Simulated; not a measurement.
Results of a calculation; reference values are marked as such.
Task: The mean radii <r> (bohr) of the occupied orbitals of an atom or ion are listed with their occupations. Code: a radial shooting solver on a logarithmic mesh with Libxc functionals. Model: scalar-relativistic Kohn-Sham, LDA (Slater exchange, Perdew-Wang correlation), spin-polarised, spherical densities, point nucleus.

| orbital | occ. | <r> |
|---|---|---|
| 1s up | 1 | 0.009005 |
| 1s down | 1 | 0.009005 |
| 2s up | 1 | 0.03801 |
| 2s down | 1 | 0.03801 |
| 2p up | 3 | 0.03968 |
| 2p down | 3 | 0.03968 |
| 3s up | 1 | 0.1001 |
| 3s down | 1 | 0.1001 |
| 3p up | 3 | 0.1119 |
| 3p down | 3 | 0.1119 |
| 3d up | 5 | 0.1037 |
| 3d down | 5 | 0.1037 |
| 4s up | 1 | 0.2136 |
| 4s down | 1 | 0.2136 |
| 4p up | 3 | 0.2449 |
| 4p down | 3 | 0.2449 |
| 4d up | 5 | 0.2532 |
| 4d down | 5 | 0.2532 |
| 4f up | 7 | 0.2394 |
| 4f down | 7 | 0.2394 |
| 5s up | 1 | 0.4186 |
| 5s down | 1 | 0.4186 |
| 5p up | 3 | 0.4929 |
| 5p down | 3 | 0.4929 |
| 5d up | 5 | 0.5533 |
| 5d down | 5 | 0.5533 |
| 6s up | 1 | 0.8346 |
| 6s down | 1 | 0.8346 |
| 5f up | 7 | 0.6405 |
| 5f down | 7 | 0.6404 |
| 6p up | 3 | 1.050 |
| 6p down | 3 | 1.050 |
| 6d up | 5 | 1.410 |
| 6d down | 5 | 1.403 |
| 7s up | 1 | 1.943 |
| 7s down | 1 | 1.930 |
| 7p up | 3 | 3.018 |
| 7p down | 1 | 3.068 |

Name the element and its charge. Open shells, if any, are filled with parallel spins first.

Result: Z = 116, livermorium, charge 0: Lv in [Rn] 5f14 6d10 7s2 7p4. The 1s radius gives Z: for a bare nucleus <r> = (2 gamma + 1)/(2Z) with gamma = sqrt(1 - (Z/c)^2), 0.0089 bohr for Z = 116, and screening makes it slightly larger (0.009005 here). The occupations add up to 116, and the charge is Z minus that.

The run behind this took 0.61 s (wall time) on one thread of Intel Xeon Platinum 8259CL. The host was shared with other jobs, which can slow a run.
